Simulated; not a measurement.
The numbers below are computed, except where a source is named.
Species: Ar I. Configuration: [Ne] 3s1.5 3p6 4p0.5 (fractional occupations, a model configuration). Level of theory: scalar-relativistic Kohn-Sham, PBE, spin-polarised, spherical densities, point nucleus; open shells are filled with parallel spins first (a radial shooting solver on a logarithmic mesh with Libxc functionals).

Unscreened Slater integrals over Kohn-Sham orbitals (eV). They are taken over the spin-up orbitals.

\begin{tabular}{lr}
integral & value \\ \hline
F0(4p,4p) & 2.8022 \\
F2(4p,4p) & 1.4873 \\
F0(4p,3p) & 3.6552 \\
F2(4p,3p) & 0.34780 \\
G0(4p,3p) & 0.071107 \\
G2(4p,3p) & 0.077191 \\
F0(4p,3s) & 3.6692 \\
G1(4p,3s) & 0.092165 \\
F0(4p,2p) & 3.7458 \\
F2(4p,2p) & 0.070596 \\
G0(4p,2p) & 0.023278 \\
G2(4p,2p) & 0.023898 \\
F0(3p,3p) & 15.512 \\
F2(3p,3p) & 7.7151 \\
F0(3p,3s) & 16.537 \\
G1(3p,3s) & 10.869 \\
F0(3p,2p) & 21.337 \\
F2(3p,2p) & 3.5991 \\
G0(3p,2p) & 1.4088 \\
G2(3p,2p) & 1.4201 \\
F0(3s,3s) & 17.773 \\
F0(3s,2p) & 23.729 \\
G1(3s,2p) & 1.7635 \\
F0(2p,2p) & 66.220 \\
F2(2p,2p) & 30.806 \\
\end{tabular}

Derived for the open shells (J is the average intra-shell exchange parameter used in DFT+U). 4p: J = F2/5 = 0.2975 eV.

Timing: the run behind this took 0.2 s of wall time on one thread (processor not recorded).
